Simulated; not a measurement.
Program: an electronic-structure code.

Input:

```yaml
accuracy: low
crystal:
  lattice:
    - [-2.29, -3.966396, 0.0]
    - [3.435, -1.983198, 0.0]
    - [0.0, 0.0, 7.17686]
  atoms:
    - { symbol: Be, position: [0.97013971, 0.5193783, -0.12736964] }
    - { symbol: Be, position: [0.7273498, 0.42869062, 0.10691995] }
    - { symbol: Be, position: [1.01435559, 0.4771768, 0.37074694] }
    - { symbol: Be, position: [0.87536878, 0.20410804, 0.54947832] }
    - { symbol: Be, position: [0.70430618, 0.00509598, -0.18669631] }
    - { symbol: Be, position: [0.46874584, 0.9340467, 0.0869853] }
    - { symbol: Be, position: [0.73323511, -0.05219881, 0.29097144] }
    - { symbol: Be, position: [0.50548898, 0.91412542, 0.56168015] }
    - { symbol: Be, position: [0.45864431, 0.51676129, -0.10741502] }
    - { symbol: Be, position: [0.2381218, 0.35886376, 0.12663491] }
    - { symbol: Be, position: [0.186543, 0.02203055, 0.35044302] }
    - { symbol: Be, position: [0.26069089, 0.33384612, 0.59992526] }
    - { symbol: Be, position: [0.231802, -0.00685379, -0.1590175] }
    - { symbol: Be, position: [1.04001044, 0.83158828, 0.06855533] }
    - { symbol: Be, position: [-0.00862486, -0.21862603, 0.59536057] }
    - { symbol: Be, position: [0.64393585, 0.47374427, 0.66803881] }
    - { symbol: Li, position: [0.54383839, 0.51123116, 0.36633665] }
basis:
  ecutwfc: 420.0
kpoints:
  mp_grid: { grid: [2, 3, 2] }
hamiltonian:
  xc: lda
scf:
  occupations: { method: fermi_dirac, width: 0.15 }
  lower_state_search: "off"
  max_iter: 80
md:
  timestep: 10.0
  n_steps: 25
  ensemble: nvt_nose_hoover
  temperature: 2100.0
  initial_velocities: maxwell_boltzmann
  seed: 517673
  nose_hoover: { tau: 200.0, chain_length: 3 }
```

Run as:

```bash
$ dft run input.yaml --threads 1 --pin off --max-ram 3072MiB --backend cpu --events-out ev --progress --plain --runs-dir out
```

**Question.** Is this a sound run?

**Answer.** The time step is many times too long. The program accepted the input, but its numbers aren't properties of this system. The run was cut off at its time limit.

```
md step     0: t =     0.00 fs  T =  2100.0 K  F+E_penalty+E_count = -1607.18437997 eV  E_kin = 4.343136 eV  conserved = -1602.84124400 eV  (6 SCF iters)
md step     1: t =    10.00 fs  T =  1775.5 K  F+E_penalty+E_count = -1604.33032151 eV  E_kin = 3.671939 eV  conserved = -1600.65873752 eV  (7 SCF iters)
md step     2: t =    20.00 fs  T =  2269.6 K  F+E_penalty+E_count = -1601.62877064 eV  E_kin = 4.693931 eV  conserved = -1596.93784105 eV  (8 SCF iters)
md step     3: t =    30.00 fs  T =  3801.3 K  F+E_penalty+E_count = -1596.18659877 eV  E_kin = 7.861658 eV  conserved = -1588.32653251 eV  (8 SCF iters)
md step     4: t =    40.00 fs  T = 13119.6 K  F+E_penalty+E_count = -1581.39541208 eV  E_kin = 27.133352 eV  conserved = -1554.11307339 eV  (9 SCF iters)
md step     5: t =    50.00 fs  T = 49114.0 K  F+E_penalty+E_count = -1553.45894833 eV  E_kin = 101.575524 eV  conserved = -1448.39202492 eV  (11 SCF iters)
md step     6: t =    60.00 fs  T = 209868.8 K  F+E_penalty+E_count = -1491.91399474 eV  E_kin = 434.042226 eV  conserved = -987.56855248 eV  (11 SCF iters)
md step     7: t =    70.00 fs  T = 644253.9 K  F+E_penalty+E_count = -1452.72071599 eV  E_kin = 1332.420198 eV  conserved = 512.09698217 eV  (12 SCF iters)
md step     8: t =    80.00 fs  T = 1027938.4 K  F+E_penalty+E_count = -1403.80682562 eV  E_kin = 2125.941078 eV  conserved = 3239.51272070 eV  (13 SCF iters)
md step     9: t =    90.00 fs  T = 1709031.3 K  F+E_penalty+E_count = -1369.68804139 eV  E_kin = 3534.550138 eV  conserved = 10351.16146709 eV  (12 SCF iters)
md step    10: t =   100.00 fs  T = 2302998.8 K  F+E_penalty+E_count = -1422.55521481 eV  E_kin = 4762.969996 eV  conserved = 24931.57042831 eV  (24 SCF iters)
md step    11: t =   110.00 fs  T = 986653.2 K  F+E_penalty+E_count = -1473.31163115 eV  E_kin = 2040.556713 eV  conserved = 28761.31502604 eV  (11 SCF iters)
md step    12: t =   120.00 fs  T = 1157860.1 K  F+E_penalty+E_count = -1291.01601642 eV  E_kin = 2394.639904 eV  conserved = 34959.42671639 eV  (12 SCF iters)
md step    13: t =   130.00 fs  T = 1538834.9 K  F+E_penalty+E_count = -1483.51003037 eV  E_kin = 3182.556839 eV  conserved = 45011.74206784 eV  (13 SCF iters)
md step    14: t =   140.00 fs  T = 1727095.1 K  F+E_penalty+E_count = -888.83852393 eV  E_kin = 3571.908945 eV  conserved = 2420695.30717430 eV  (11 SCF iters)
md step    15: t =   150.00 fs  T = 914369.8 K  F+E_penalty+E_count = -1547.00309581 eV  E_kin = 1891.063105 eV  conserved = 4841571.53557997 eV  (12 SCF iters)
md step    16: t =   160.00 fs  T = 22837.7 K  F+E_penalty+E_count = -1481.78408529 eV  E_kin = 47.232035 eV  conserved = 4841861.81300056 eV  (12 SCF iters)
md step    17: t =   170.00 fs  T = 480634.6 K  F+E_penalty+E_count = -1362.64016358 eV  E_kin = 994.029284 eV  conserved = 4848332.20663143 eV  (13 SCF iters)
md step    18: t =   180.00 fs  T = 563050.0 K  F+E_penalty+E_count = -1453.92973692 eV  E_kin = 1164.477477 eV  conserved = 4858612.20405889 eV  (11 SCF iters)
md step    19: t =   190.00 fs  T = 242774.0 K  F+E_penalty+E_count = -1520.32549206 eV  E_kin = 502.095571 eV  conserved = 4861678.51697099 eV  (11 SCF iters)
md step    20: t =   200.00 fs  T = 109770.2 K  F+E_penalty+E_count = -1417.39491018 eV  E_kin = 227.022351 eV  conserved = 4862743.80319574 eV  (11 SCF iters)
md step    21: t =   210.00 fs  T = 273414.1 K  F+E_penalty+E_count = -1474.75729887 eV  E_kin = 565.464010 eV  conserved = 4865073.38365759 eV  (12 SCF iters)
md step    22: t =   220.00 fs  T = 658528.6 K  F+E_penalty+E_count = -1354.70442979 eV  E_kin = 1361.942450 eV  conserved = 4875537.08704719 eV  (12 SCF iters)
md step    23: t =   230.00 fs  T = 326308.0 K  F+E_penalty+E_count = -310.85776333 eV  E_kin = 674.857243 eV  conserved = 14754713.11427246 eV  (12 SCF iters)
md step    24: t =   240.00 fs  T = 163678.7 K  F+E_penalty+E_count = -1323.53540310 eV  E_kin = 338.513727 eV  conserved = 24707425.56338139 eV  (26 SCF iters)
```

Timing: the LDA dynamics run behind this (17 atoms in its input) was stopped at its time limit after 4.2 min of wall time on one thread of Arm Neoverse V1, with a peak memory of 0.36 GiB. The host was shared, so the time is rough. The program was a development build.
